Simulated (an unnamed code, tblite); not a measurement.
Removing and adding an electron: W(NCH)(CO)5 (C6HNO5W). The state is a singlet with charge 0. Geometry: r2SCAN-D4/def2-SVP. The unnamed code, gas phase; energy differences of separate SCF runs; the oxidised species was run as a doublet alone; the reduced species was run as a doublet alone.

```xyz
14

W    -0.165    0.273   -0.015
N     0.949   -1.571    0.089
C     1.549   -2.564    0.146
H     2.107   -3.486    0.198
C    -1.207    1.997   -0.114
O    -1.805    2.985   -0.171
C     0.687    0.903    1.761
O     1.149    1.275    2.748
C    -1.029   -0.337   -1.793
O    -1.522   -0.656   -2.783
C    -1.720   -0.593    1.038
O    -2.597   -1.055    1.623
C     1.379    1.159   -1.069
O     2.226    1.671   -1.657
```

In the def2 sets W takes a core potential; there is no spin–orbit coupling. The xTB rows come from tblite. HOMO above LUMO, or a gap near zero within one spin, warns that the state may not be the lowest or that an electron is smeared out.

```json
{"level": "GFN1-xTB", "−HOMO (eV)": "11.86", "vertical IE (eV)": "14.30", "−LUMO (eV)": "8.98", "vertical EA (eV)": "6.55", "HOMO–LUMO gap (eV)": "2.88", "IE − EA (eV)": "7.76", "remarks": "–"}
{"level": "GFN2-xTB", "−HOMO (eV)": "10.03", "vertical IE (eV)": "12.46", "−LUMO (eV)": "7.77", "vertical EA (eV)": "5.33", "HOMO–LUMO gap (eV)": "2.26", "IE − EA (eV)": "7.13", "remarks": "–"}
{"level": "PBE-D4/def2-TZVP", "−HOMO (eV)": "5.62", "vertical IE (eV)": "8.01", "−LUMO (eV)": "2.70", "vertical EA (eV)": "0.50", "HOMO–LUMO gap (eV)": "2.92", "IE − EA (eV)": "7.52", "remarks": "HOMO above zero (-1 doublet), gap within one spin near zero (+1 doublet), gap within one spin near zero (-1 doublet)"}
{"level": "r2SCAN-D4/def2-TZVP", "−HOMO (eV)": "5.75", "vertical IE (eV)": "7.98", "−LUMO (eV)": "2.60", "vertical EA (eV)": "0.46", "HOMO–LUMO gap (eV)": "3.15", "IE − EA (eV)": "7.51", "remarks": "HOMO above zero (-1 doublet)"}
{"level": "PBE0-D4/def2-TZVP", "−HOMO (eV)": "6.37", "vertical IE (eV)": "7.88", "−LUMO (eV)": "1.86", "vertical EA (eV)": "0.36", "HOMO–LUMO gap (eV)": "4.51", "IE − EA (eV)": "7.52", "remarks": "HOMO above zero (-1 doublet)"}
```

   A HOMO above zero means that the electron is unbound at that level or that self-interaction error raises the level; the energy of removing that electron tells which. Raw xTB energy differences between charge states are shifted by several eV; the methods need an empirical correction for them. Sets without diffuse functions give affinities that are too small.

Wall-clock times with 14 atoms in the input: PBE-D4/def2-TZVP single point in the unnamed code (3 runs), 2.9 to 16 s each on 6 threads; r2SCAN-D4/def2-TZVP single point in the unnamed code (3 runs), 4.7 to 29 s each on 6 threads; PBE0-D4/def2-TZVP single point in the unnamed code (3 runs), 6 to 73 s each on 6 threads. They ran on Intel Xeon 6975P-C. Each time covers all that its run computed. The hosts were shared, and the unnamed code was a development build.
